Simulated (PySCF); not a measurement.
## Ra⁷²⁺ (radium, charge +72) across methods

[Ne] 3s2 3p4, high-spin 3P determinant. All numbers are calculated (PySCF 2.14, scalar relativity by spin-free X2C-1e, in an uncontracted even-tempered set (17 s from 23 bohr⁻², ratio 2.5; 13 p from 30 bohr⁻², ratio 2.5; 4 d from 120 bohr⁻², ratio 2.7; 4 f from 180 bohr⁻², ratio 2.7)).

```csv
method,E (hartree),mean ε 3s β (eV),mean ε 3p α (eV),mean ε 3p β (eV),Σ⟨r²⟩ (bohr²),⟨S²⟩
UHF,-18537.96829,-10105.6,-9309.7,-9277.3,0.1825,2.000
LDA,-18526.26,-10025.7,-9229.5,-9202.5,0.1825,2.000
r2SCAN,-18540.66,-10034.2,-9240.5,-9211.1,0.1824,2.000
PBE0,-18540.58,-10049.7,-9252.6,-9224.7,0.1824,2.000
TPSSh,-18541.12,-10040.1,-9242.5,-9215.7,0.1824,2.000
MN15,-18559.60,-10049.1,-9241.9,-9229.0,0.1819,2.000
PBE,-18541.22,-10030.3,-9232.9,-9206.5,0.1824,2.000
```

Spin-orbit coupling is strong in this species (close to jj coupling), so the high-spin LS determinant is a model state, not a physical level.
